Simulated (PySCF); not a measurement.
Sg⁷⁶⁺ (seaborgium, charge +76) across methods

[Ar] 3d10 4s2, closed-shell 1S. Computed with PySCF 2.14 in an uncontracted even-tempered set (17 s from 15 bohr⁻², ratio 2.5; 11 p from 20 bohr⁻², ratio 2.5; 7 d from 35 bohr⁻², ratio 2.5; 4 f from 85 bohr⁻², ratio 2.7; 4 g from 130 bohr⁻², ratio 2.7), with no relativity, point nucleus.

```csv
method,E (hartree),mean ε 3p (eV),mean ε 3d (eV),mean ε 4s (eV),Σ⟨r²⟩ (bohr²),⟨S²⟩
PBE,-30324.31,-10933.3,-10383.7,-5860.4,0.5213,0.000
LDA,-30311.48,-10930.6,-10382.3,-5860.8,0.5215,0.000
UHF,-30324.26593,-11067.3,-10493.5,-5888.4,0.5214,0.000
BP86,-30326.63,-10934.3,-10384.4,-5860.8,0.5213,0.000
M06,-30324.62,-10975.0,-10416.5,-5874.5,0.5213,0.000
PBE0,-30324.74,-10967.4,-10411.8,-5867.7,0.5213,0.000
r2SCAN,-30325.23,-10952.0,-10395.0,-5858.7,0.5215,0.000
```

A non-relativistic calculation at this Z misses sizeable relativistic shifts. Spin-orbit coupling, which splits the p, d and f shells strongly at this Z, is absent.
